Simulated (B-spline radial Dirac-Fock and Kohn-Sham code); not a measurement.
X-ray form factors of radium in several charge states

These are calculated numbers from a radial finite-basis atomic code; the model is Dirac-Fock densities.

Configurations: Ra⁸²⁺ [He] 2s2 2p2; Ra⁸⁴⁺ [He] 2s2; Ra⁸⁵⁺ [He] 2s1. The first column is f₀ of Ra⁸²⁺, the others are differences from it.

| s (Å⁻¹) | Ra⁸²⁺ | Δ Ra⁸⁴⁺ | Δ Ra⁸⁵⁺ |
| --- | --- | --- | --- |
| 0 | 6.000 | -2.000 | -3.000 |
| 0.05 | 6.000 | -2.000 | -3.000 |
| 0.1 | 5.999 | -1.999 | -2.999 |
| 0.15 | 5.997 | -1.999 | -2.998 |
| 0.2 | 5.995 | -1.998 | -2.997 |
| 0.25 | 5.993 | -1.997 | -2.995 |
| 0.3 | 5.989 | -1.995 | -2.993 |
| 0.35 | 5.986 | -1.994 | -2.990 |
| 0.4 | 5.981 | -1.992 | -2.987 |
| 0.45 | 5.976 | -1.989 | -2.983 |
| 0.5 | 5.971 | -1.987 | -2.979 |
| 0.6 | 5.958 | -1.981 | -2.970 |
| 0.7 | 5.943 | -1.974 | -2.960 |
| 0.8 | 5.926 | -1.967 | -2.947 |
| 0.9 | 5.906 | -1.958 | -2.934 |
| 1 | 5.885 | -1.948 | -2.918 |
| 1.1 | 5.861 | -1.937 | -2.902 |
| 1.2 | 5.835 | -1.926 | -2.883 |
| 1.4 | 5.777 | -1.900 | -2.842 |
| 1.6 | 5.712 | -1.870 | -2.796 |
